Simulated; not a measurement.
Reactions of C6H10 (`C#CC(C)(C)C`).

Program: an electronic-structure code. Geometries: PBE0-D4/def2-TZVP. ΔE: electronic, gas phase. CCSD(T)/CBS is the MP2 limit (def2-TZVPP, def2-QZVPP) plus CCSD(T) − MP2 in def2-TZVPP, frozen cores. This one scheme is used for every species. DFT in def2-TZVPP. For Ge, Se outer-core shells are correlated without core-valence functions, which leaves a few kJ/mol of doubt a bond. Scalar relativity is left out up to krypton. Each species was taken in one conformer, which may not be the lowest.

| reaction | ωB97X-V (eV) | ωB97M-V (eV) | PBE-D4 (eV) | MP2/CBS(def2) (eV) |
| --- | --- | --- | --- | --- |
| `C#CC(C)(C)C` + `[OH][Ge][Cl]` → `CC(C)(C)[O][Ge][Cl]` + `C#C` | 0.50 | 0.50 | 0.52 | 0.58 |
| `C#CC(C)(C)C` + `COB(O)S` → `COB(S)OC` + `C#CC(C)C` | 0.57 | 0.61 | 0.57 | 0.73 |
| `C#CC(C)(C)C` + `N[SiH3]` → `C#CN[SiH3]` + `CC(C)C` | 0.33 | 0.36 | 0.24 | 0.48 |
| `C#CC(C)(C)C` + `[SiH3][SeH]` → `C#C[Se][SiH3]` + `CC(C)C` | 0.26 | 0.27 | 0.18 | 0.26 |
| `C#CC(C)(C)C` + `C=C(N)[SiH3]` → `C=C([SiH3])NC` + `C#CC(C)C` | 0.37 | 0.39 | 0.32 | 0.46 |
| `C#CC(C)(C)C` + `O[Si]O` → `CC(C)(C)O[Si]O` + `C#C` | 0.50 | 0.51 | 0.54 | 0.64 |

Problem. Give the CCSD(T)/CBS values in the same order. (Best estimate.)

Solution. The program gave: 0.49, 0.64, 0.43, 0.27, 0.42, 0.53 eV.

Largest T1 diagnostic: 0.015, for `O[Si]O`.

Wall-clock times of runs on species here: PBE0-D4/def2-TZVP vibrational analysis (12 runs), 6 s to 2.8 min each. They ran on 2 to 4 threads of various AMD EPYC, Arm Neoverse and Intel Xeon processors (where recorded), plus one NVIDIA H100 GPU for 2 of the runs. Some shared hosts and GPUs; development build.
